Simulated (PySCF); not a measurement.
In(H)2(Me)(AsH3) (CH8AsIn), SMILES [AsH3].[CH3][InH2] (of its parts, which are bonded in the computed structure), neutral, multiplicity 1. Atoms are numbered in the order given.

```xyz
11

In     0.3576    -1.0946     0.0000
H      1.2449    -1.0793     1.5069
H      1.2449    -1.0793    -1.5069
C     -1.7838    -1.5740     0.0000
H     -1.9111    -2.6683     0.0000
H     -2.2781    -1.1724    -0.8972
H     -2.2781    -1.1724     0.8972
As    -0.0684     1.8865     0.0000
H     -0.8372     2.5611     1.1248
H     -0.8372     2.5611    -1.1248
H      1.0877     2.8732     0.0000
```

Coordinates come from a B3LYP-D3(BJ)/def2-SVP optimisation. The structure was generated by enumeration; whether it is a known compound was not checked. The def2 effective core potentials stand for the cores of In; spin–orbit coupling is left out.

Level of theory: IEF-PCM-M06-2X/def2-SVP run with PySCF.

The values are the electrostatic part of the solvation free energy, E(continuum) − E(gas) at the gas-phase geometry, in a cavity of scaled van der Waals radii (PySCF's table); cavitation and dispersion terms are not included. A continuum can't describe solvent molecules that bind to the metal. In vacuum the orbital gap is 8.38 eV. The dipole moment in vacuum is 3.06 D.

```json
[
 {"solvent": "water", "ε": "78.36", "ΔG(elec) (kcal/mol)": "-5.3", "dipole (D)": "3.91", "gap (eV)": "8.67"},
 {"solvent": "benzene", "ε": "2.27", "ΔG(elec) (kcal/mol)": "-2.5", "dipole (D)": "3.46", "gap (eV)": "8.53"},
 {"solvent": "toluene", "ε": "2.37", "ΔG(elec) (kcal/mol)": "-2.6", "dipole (D)": "3.47", "gap (eV)": "8.53"}
]
```
